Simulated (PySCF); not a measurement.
Gas-phase reaction: 4 C₂HF₃ + C₂H₅F → 3 CH₂CHF + 2 C₂F₅

Computed with PySCF and rigid-rotor harmonic-oscillator thermochemistry at 1 bar. † marks an energy on the PBE0/def2-TZVP geometry and frequencies; other levels use their own. MP2 freezes the core. Open shells (unrestricted): C₂F₅ (multiplicity 2); the rest are closed-shell singlets. C₂F₅: computed as isolated molecules; such fragments, hydroxides, amides, oligomers or adducts are transient or little studied in the gas. MP2 isn't extrapolated to the basis-set limit; its ΔH°(298 K) is 11.1 kJ in def2-SVP and 37.6 kJ in def2-TZVPP. The harmonic model lacks anharmonicity and excited electronic states, which grow with temperature; levels with a mode under 35 cm⁻¹ are left out. Internal rotation in C₂H₅F, C₂F₅ is treated as a harmonic vibration of one conformer, which makes the entropy rough.

ΔH° and ΔS° at 298 K: BLYP/def2-TZVP† 65 kJ, 7 J/K; HF/def2-TZVP† -88 kJ, 7 J/K; MP2/def2-SVP† 11 kJ, 7 J/K; MP2/def2-TZVPP† 38 kJ, 7 J/K; PBE0/def2-SVP† 24 kJ, 7 J/K; PBE0/def2-TZVP 40 kJ, 7 J/K.

Task: With the heat capacities included, give log10 K (1 bar) at 600, 800, 1200, 1400, 1600 K from BLYP/def2-TZVP†, HF/def2-TZVP†, MP2/def2-SVP†, MP2/def2-TZVPP†, PBE0/def2-SVP†, PBE0/def2-TZVP.

Result: 
| T (K) | BLYP/def2-TZVP† | HF/def2-TZVP† | MP2/def2-SVP† | MP2/def2-TZVPP† | PBE0/def2-SVP† | PBE0/def2-TZVP |
|---|---|---|---|---|---|---|
| 600 | -5.2 | 8.1 | -0.5 | -2.8 | -1.6 | -3.0 |
| 800 | -3.7 | 6.3 | -0.2 | -1.9 | -1.0 | -2.1 |
| 1200 | -2.2 | 4.5 | 0.1 | -1.0 | -0.4 | -1.1 |
| 1400 | -1.8 | 4.0 | 0.2 | -0.7 | -0.2 | -0.8 |
| 1600 | -1.4 | 3.6 | 0.3 | -0.5 | -0.1 | -0.6 |
